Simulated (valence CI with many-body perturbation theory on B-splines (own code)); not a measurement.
## E1 line list for Rf LXXIV

Method: valence CI with perturbative core correlation (CI+MBPT): three valence electrons over a frozen Dirac-Fock core [Ar] 3d10, a basis of 11 s, 11 p, 9 d, 7 f, 5 g, 2 h, 1 i functions for each j, with the one-electron correlation potential Σ1, the two-electron term Σ2, the three-electron term Σ3, Breit, model QED; selected CI, second order for the rest (own B-spline code, finite nucleus).

No measured spectrum was set against this ion. As an estimate, large intervals hold to a few tenths of a per cent, small ones and those within an open d or f shell to about a per cent.

Lines 201 to 250 of 280 in falling wavelength, among levels below 16457 × 10³ cm⁻¹, chosen from the strongest by gf and those to the six lowest levels. Wavelengths and rates use the calculated energies. Electric multipoles are in the length gauge, E1 and E2 with the static RPA response of the core. Weak lines are less certain than strong ones. Lines between different terms over intervals too small for the method are left out, as are lines whose strength nearly cancels. The highest levels of a list are the least certain.

Levels are named by their leading jj configuration (3d3/2^4 stands for four electrons in 3d with j = 3/2), which in mixed levels can hold well under half, so a name can repeat and another be missing. Letters in brackets count levels of one name in rising energy.

```
λ vac (Å)                          Upper                       Lower   A (s⁻¹)  S (a.u.)
    13.89         (4s 4p1/2 4f7/2) J=5/2          (4s^2 4p3/2) J=3/2  1.97e+08  1.56e-06
    13.87         (4s 4p3/2 4d3/2) J=7/2      (4s 4p1/2 4p3/2) J=5/2  1.35e+13  1.42e-01
    13.86             (4s 4d3/2^2) J=1/2  (4s 4p1/2 4d3/2) J=3/2 [b]  1.95e+13  5.12e-02
    13.85     (4s 4p3/2 4d3/2) J=3/2 [b]  (4s 4p1/2 4p3/2) J=3/2 [b]  9.72e+12  5.09e-02
    13.84  (4p1/2 4p3/2 4d3/2) J=3/2 [b]       (4p1/2^2 4p3/2) J=3/2  2.05e+13  1.07e-01
    13.81  (4p1/2 4p3/2 4d3/2) J=5/2 [b]       (4p1/2^2 4p3/2) J=3/2  1.25e+13  9.79e-02
    13.80         (4s 4p1/2 4d3/2) J=1/2          (4s 4p1/2^2) J=1/2  1.84e+13  4.79e-02
    13.80             (4s 4d3/2^2) J=3/2      (4s 4p1/2 4d3/2) J=5/2  1.14e+12  5.89e-03
    13.79  (4p1/2 4p3/2 4d3/2) J=1/2 [b]       (4p1/2^2 4p3/2) J=3/2  1.58e+13  4.10e-02
    13.79             (4s 4d3/2^2) J=1/2      (4s 4p1/2 4d3/2) J=1/2  1.23e+13  3.19e-02
    13.76     (4s 4p3/2 4d3/2) J=3/2 [a]  (4s 4p1/2 4p3/2) J=3/2 [a]  1.21e+13  6.21e-02
    13.76             (4s^2 4d3/2) J=3/2          (4s^2 4p1/2) J=1/2  2.02e+13  1.04e-01
    13.76     (4s 4p3/2 4d3/2) J=1/2 [a]  (4s 4p1/2 4p3/2) J=3/2 [a]  1.27e+13  3.27e-02
    13.75     (4s 4p3/2 4d3/2) J=1/2 [b]      (4s 4p1/2 4p3/2) J=1/2  1.52e+13  3.91e-02
    13.75     (4s 4p3/2 4d3/2) J=5/2 [b]  (4s 4p1/2 4p3/2) J=3/2 [b]  1.09e+13  8.37e-02
    13.74     (4s 4p3/2 4d3/2) J=5/2 [a]  (4s 4p1/2 4p3/2) J=3/2 [a]  6.33e+12  4.87e-02
    13.73     (4s 4p1/2 4d3/2) J=3/2 [b]          (4s 4p1/2^2) J=1/2  2.27e+13  1.16e-01
    13.71     (4s 4p3/2 4d3/2) J=1/2 [b]  (4s 4p1/2 4p3/2) J=3/2 [b]  1.07e+12  2.72e-03
    13.66          (4p1/2^2 4f7/2) J=7/2      (4s 4p1/2 4p3/2) J=5/2  1.53e+10  1.54e-04
    13.63             (4s 4d3/2^2) J=5/2      (4s 4p1/2 4d3/2) J=5/2  1.43e+13  1.07e-01
    13.59             (4s 4d3/2^2) J=3/2  (4s 4p1/2 4d3/2) J=3/2 [a]  1.43e+13  7.08e-02
    13.57     (4s 4p3/2 4d3/2) J=3/2 [b]      (4s 4p1/2 4p3/2) J=5/2  4.84e+10  2.39e-04
    13.47     (4s 4p3/2 4d3/2) J=5/2 [b]      (4s 4p1/2 4p3/2) J=5/2  6.10e+11  4.42e-03
    13.43             (4s 4d3/2^2) J=5/2  (4s 4p1/2 4d3/2) J=3/2 [a]  6.09e+11  4.36e-03
    13.36     (4s 4p3/2 4d3/2) J=3/2 [b]  (4s 4p1/2 4p3/2) J=3/2 [a]  1.72e+11  8.12e-04
    13.26     (4s 4p3/2 4d3/2) J=5/2 [b]  (4s 4p1/2 4p3/2) J=3/2 [a]  4.13e+09  2.85e-05
    13.23     (4s 4p3/2 4d3/2) J=1/2 [b]  (4s 4p1/2 4p3/2) J=3/2 [a]  8.10e+08  1.85e-06
    12.54     (4s 4p3/2 4d5/2) J=5/2 [a]  (4s 4p1/2 4p3/2) J=3/2 [b]  5.85e+10  3.41e-04
    12.41     (4s 4p3/2 4d5/2) J=3/2 [a]  (4s 4p1/2 4p3/2) J=3/2 [b]  1.39e+11  5.24e-04
    12.32     (4s 4p3/2 4d5/2) J=5/2 [a]      (4s 4p1/2 4p3/2) J=5/2  1.30e+11  7.17e-04
    12.22     (4s 4p3/2 4d5/2) J=7/2 [a]      (4s 4p1/2 4p3/2) J=5/2  3.15e+11  2.27e-03
    12.20         (4s 4p3/2 4d5/2) J=1/2  (4s 4p1/2 4p3/2) J=3/2 [b]  2.38e+11  4.26e-04
    12.19     (4s 4p3/2 4d5/2) J=3/2 [a]      (4s 4p1/2 4p3/2) J=5/2  3.05e+09  1.09e-05
    12.16         (4s 4p1/2 4d5/2) J=3/2          (4s 4p1/2^2) J=1/2  5.84e+11  2.07e-03
    12.14     (4s 4p3/2 4d5/2) J=5/2 [a]  (4s 4p1/2 4p3/2) J=3/2 [a]  7.16e+08  3.80e-06
    12.12     (4s 4p3/2 4d5/2) J=3/2 [b]  (4s 4p1/2 4p3/2) J=3/2 [b]  2.60e+08  9.16e-07
    12.07     (4s 4p3/2 4d5/2) J=7/2 [b]      (4s 4p1/2 4p3/2) J=5/2  4.99e+10  3.46e-04
    12.06     (4s 4p3/2 4d5/2) J=5/2 [b]  (4s 4p1/2 4p3/2) J=3/2 [b]  1.02e+11  5.31e-04
    12.02     (4s 4p3/2 4d5/2) J=3/2 [a]  (4s 4p1/2 4p3/2) J=3/2 [a]  7.78e+10  2.67e-04
    11.91     (4s 4p3/2 4d5/2) J=3/2 [b]      (4s 4p1/2 4p3/2) J=5/2  7.24e+10  2.42e-04
    11.86     (4s 4p3/2 4d5/2) J=5/2 [b]      (4s 4p1/2 4p3/2) J=5/2  6.71e+10  3.31e-04
    11.82         (4s 4p3/2 4d5/2) J=1/2  (4s 4p1/2 4p3/2) J=3/2 [a]  4.38e+09  7.13e-06
    11.75     (4s 4p3/2 4d5/2) J=3/2 [b]  (4s 4p1/2 4p3/2) J=3/2 [a]  1.10e+10  3.54e-05
    11.69     (4s 4p3/2 4d5/2) J=5/2 [b]  (4s 4p1/2 4p3/2) J=3/2 [a]  5.12e+10  2.43e-04
    9.961  (4p1/2 4p3/2 4d3/2) J=5/2 [a]          (4s^2 4p3/2) J=3/2  2.94e+08  8.59e-07
    9.929  (4p1/2 4p3/2 4d3/2) J=3/2 [a]          (4s^2 4p3/2) J=3/2  2.85e+08  5.51e-07
    9.925  (4p1/2 4p3/2 4d3/2) J=1/2 [a]          (4s^2 4p3/2) J=3/2  2.28e+07  2.20e-08
    9.824          (4p1/2^2 4d3/2) J=3/2          (4s^2 4p1/2) J=1/2  5.66e+09  1.06e-05
    9.714  (4p1/2 4p3/2 4d3/2) J=3/2 [b]          (4s^2 4p3/2) J=3/2  6.75e+09  1.22e-05
    9.702  (4p1/2 4p3/2 4d3/2) J=5/2 [b]          (4s^2 4p3/2) J=3/2  9.73e+09  2.63e-05
```

The calculation behind this took 3.2 min of wall time on one thread of Intel Xeon Platinum 8488C (Sapphire Rapids). The host was shared, so the time is rough.
